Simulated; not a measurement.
Mo II, 41 electrons, occupied as [Ar] 3d10 4s1.5 4p6 4d5 5p0.5 (fractional occupations, a model configuration).

All-electron calculation, scalar-relativistic Kohn-Sham, SCAN, spin-polarised, spherical densities, finite nucleus; open shells are filled with parallel spins first (spin-orbit coupling, left out, can overturn this in heavy ions); meta-GGA in the generalised Kohn-Sham scheme; Fermi nuclear charge, rms radius 4.4091 fm. Program: a radial shooting solver on a logarithmic mesh with Libxc functionals.

Energy parts (eV):
total: -110157.079
kinetic: 113582.439
electron-nucleus: -265070.631
Hartree: 44709.675
exchange-correlation: -3378.562

Orbitals (lengths in bohr, moments of r in powers of bohr; r(max) is where P^2 peaks; r(90%) holds 90 % of the orbital's charge):
| orbital | occ. | eigenvalue (eV) | r(90%) | <r^2> | r(max) |
|---|---|---|---|---|---|
| 1s up | 1 | -19876.49 | 0.0630 | 0.001669 | 0.02287 |
| 1s down | 1 | -19876.35 | 0.0630 | 0.001669 | 0.02287 |
| 2s up | 1 | -2829.658 | 0.237 | 0.02782 | 0.1294 |
| 2s down | 1 | -2828.900 | 0.237 | 0.02781 | 0.1294 |
| 2p up | 3 | -2527.590 | 0.218 | 0.02194 | 0.1036 |
| 2p down | 3 | -2526.956 | 0.218 | 0.02193 | 0.1036 |
| 3s up | 1 | -495.7934 | 0.631 | 0.2095 | 0.3829 |
| 3s down | 1 | -495.3849 | 0.631 | 0.2095 | 0.3832 |
| 3p up | 3 | -395.8239 | 0.649 | 0.2150 | 0.3768 |
| 3p down | 3 | -395.3138 | 0.649 | 0.2149 | 0.3771 |
| 3d up | 5 | -234.1307 | 0.663 | 0.2074 | 0.3232 |
| 3d down | 5 | -233.2922 | 0.662 | 0.2069 | 0.3235 |
| 4s up | 1 | -77.8722 | 1.61 | 1.396 | 0.9948 |
| 4s down | 0.5 | -73.0886 | 1.61 | 1.381 | 0.9864 |
| 4p up | 3 | -51.1690 | 1.82 | 1.738 | 1.074 |
| 4p down | 3 | -46.0939 | 1.81 | 1.717 | 1.063 |
| 4d up | 5 | -14.1185 | 2.80 | 3.722 | 1.344 |
| 5p up | 0.5 | -6.9277 | 5.80 | 17.45 | 3.350 |

The highest occupied level is 5p up at -6.928 eV. The density falls to 0.001 e/bohr^3 at r = 4.19 bohr. Summed over all electrons, <r^2> = 43.75 bohr^2, which gives a Langevin (diamagnetic) susceptibility term of -34.7 x 10^-6 cm^3/mol. The electron density at the nucleus is 9.255e+04 e/bohr^3 (large components only). The spin density at the nucleus is 63.21 e/bohr^3 (1s 0.30, 2s -0.97, 3s 1.57, 4s 62.31). Spin moment in Bohr magnetons: 6.

Empty levels of this run are not shown, since the potential may be unsettled where no density lies.

Cost: the calculation behind this took 0.31 s (wall time) on one thread of Arm Neoverse N1. The host was shared with other jobs.
